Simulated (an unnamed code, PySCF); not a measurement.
Reaction 5 R1 + R2 → P1 + P2 + P3 + 3 P4, each structure at its B3LYP-D3(BJ)/def2-SVP stationary point, reached from a drawn start (curvature not checked).
P1: CH4 (SMILES C), charge 0, multiplicity 1.
R1, H2 (SMILES [H][H]) (charge 0, multiplicity 1, Z-matrix in Å and degrees):
```
H
H 1 0.7609
```
P2: H2O (SMILES O), charge 0, multiplicity 1.
P3, NH3 (SMILES N) (charge 0, multiplicity 1):
```xyz
4

N      0.00000    -0.00002     0.30627
H      0.00000     0.93747    -0.10213
H      0.81190    -0.46878    -0.10212
H     -0.81190    -0.46878    -0.10212
```
P4, SiH4 (SMILES [SiH4]) (charge 0, multiplicity 1):
```csv
atom,x (Å),y (Å),z (Å)
Si,0.0000,0.0000,0.0000
H,0.8605,0.8605,0.8605
H,-0.8605,-0.8605,0.8605
H,-0.8605,0.8605,-0.8605
H,0.8605,-0.8605,-0.8605
```
R2: CH11NOSi3 (SMILES C[SiH](N[SiH3])O[SiH3]), charge 0, multiplicity 1.

P less R. No zero-point or thermal terms. One arrangement of each flexible species, with no search for the lowest.

Frozen-core correlation throughout. CBS: X⁻³ extrapolation of the correlation energy, Hartree–Fock from the larger set.

Run with the unnamed code with Gaussian orbitals; PySCF for the D3/D4 terms. No computed number here is a measurement.

**Question.** One of these levels gives 1.535 eV for the reaction energy. Name it.
A. MP2/cc-pV(D+d)Z
B. HF/cc-pV(T+d)Z
C. BLYP-D3(BJ)/def2-TZVPP
D. MP2/CBS(cc-pV(T+d)Z, cc-pV(Q+d)Z)

**Answer.** B, HF/cc-pV(T+d)Z. The others give 2.140 (BLYP-D3(BJ)/def2-TZVPP), 1.808 (MP2/cc-pV(D+d)Z), 2.529 (MP2/CBS(cc-pV(T+d)Z, cc-pV(Q+d)Z))
